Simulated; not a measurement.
Reactions of `[CH3][In]([Cl])[SeH]`.

Calculated with an electronic-structure code (gas phase, PBE0-D4/def2-TZVP geometries, no zero-point term in ΔE). CBS: MP2 limit from def2 TZ/QZ plus the TZ coupled-cluster correction, frozen cores. This one scheme is used for every species. def2 core potentials past Kr. For Ga, Ge, In, Se outer-core shells are correlated without core-valence functions, which leaves a few kJ/mol of doubt a bond. Scalar relativity is left out up to krypton. One conformer a species, not always the lowest.

```csv
reaction,CCSD/CBS(def2) (kcal/mol)
`[CH3][In]([Cl])[SeH]` + `OC(S)S` → `OC(S)(S)[SeH]` + `[CH3][InH][Cl]`,42.7
`[CH3][In]([Cl])[SeH]` + `[SH][GaH2]` → `C[S][GaH2]` + `[Cl][InH][SeH]`,12.9
`[CH3][In]([Cl])[SeH]` + `CNC=N` → `C/N=C/NC` + `[Cl][InH][SeH]`,12.8
`[CH3][In]([Cl])[SeH]` + `O[SiH2]F` → `O[SiH](F)[SeH]` + `[CH3][InH][Cl]`,12.4
`[CH3][In]([Cl])[SeH]` + H₂O → `[CH3][In]([OH])[Cl]` + H₂Se,21.8
`[CH3][In]([Cl])[SeH]` + `C#[C][GeH2][F]` → `[CH3][In]([F])[SeH]` + `C#[C][GeH2][Cl]`,10.1
`[CH3][In]([Cl])[SeH]` + `C[SiH2]F` → `C[SiH](F)[SeH]` + `[CH3][InH][Cl]`,11.9
`[CH3][In]([Cl])[SeH]` + `[SeH][SiH2][SeH]` → `[SeH][SiH]([SeH])[SeH]` + `[CH3][InH][Cl]`,12.9
`[CH3][In]([Cl])[SeH]` + `N[SiH](O)S` → `N[Si](O)(S)[SeH]` + `[CH3][InH][Cl]`,11.8
```

Question: Give the CCSD(T)/CBS values in the same order. (Best estimate.)

Answer: The calculation gave: 41.6, 13.0, 13.2, 12.3, 21.5, 9.8, 11.9, 12.6, 11.5 kcal/mol.

Largest T1 diagnostic: 0.014, for `[CH3][In]([OH])[Cl]`.

Wall-clock times of runs on species here (3 to 13 atoms): PBE0-D4/def2-TZVP relaxation (23 runs), 0.8 s to 4.4 min each on 2 to 4 threads, plus one NVIDIA H100 GPU for one of the runs; PBE0-D4/def2-TZVP vibrational analysis (21 runs), 0.8 s to 8.5 min each on 2 to 4 threads. They ran on various AMD EPYC, Arm Neoverse and Intel Xeon processors (where recorded). Some hosts and some GPUs were shared, so the times are rough. The program was a development build.
